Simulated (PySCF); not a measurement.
# How methods differ on the ionisation energy of Bh⁶⁵⁺

Bh⁶⁵⁺ [Kr] 4d6 (5D) → Bh⁶⁶⁺ [Kr] 4d5 (6S), as a difference of total energies. Computed with PySCF 2.14 in an even-tempered Gaussian basis (17 s from 11 bohr⁻², ratio 2.5; 14 p from 14 bohr⁻², ratio 2.5; 8 d from 14 bohr⁻², ratio 2.5; 4 f from 63 bohr⁻², ratio 2.7; 3 g from 95 bohr⁻², ratio 2.7), with scalar relativity by spin-free X2C-1e. Correlated levels: outer shells: [Ar] 3d10 frozen; virtual orbitals above 40 to 60 times the deepest correlated orbital energy dropped. The calculations carry no spin-orbit coupling.

```
                method  ionisation energy (eV)
                   UHF                  4615.7
                   LDA                  4619.6
                   PBE                  4619.9
                  PBE0                  4619.5
                r2SCAN                  4618.5
                B2PLYP                  4618.1
                PBEsol                  4619.5
    MP2 (outer shells)                  4616.0
SCS-MP2 (outer shells)                  4616.1
```

Spin-orbit coupling is strong in these open shells (close to jj coupling). The scalar numbers leave it out and a first-order estimate fails, so it can dominate the gap to the real levels.

Breit and QED terms and the two-electron picture change are absent.

For comparison: 4580 ± 30 eV (theoretical estimate listed by NIST; NIST Atomic Spectra Database, ionization energies).
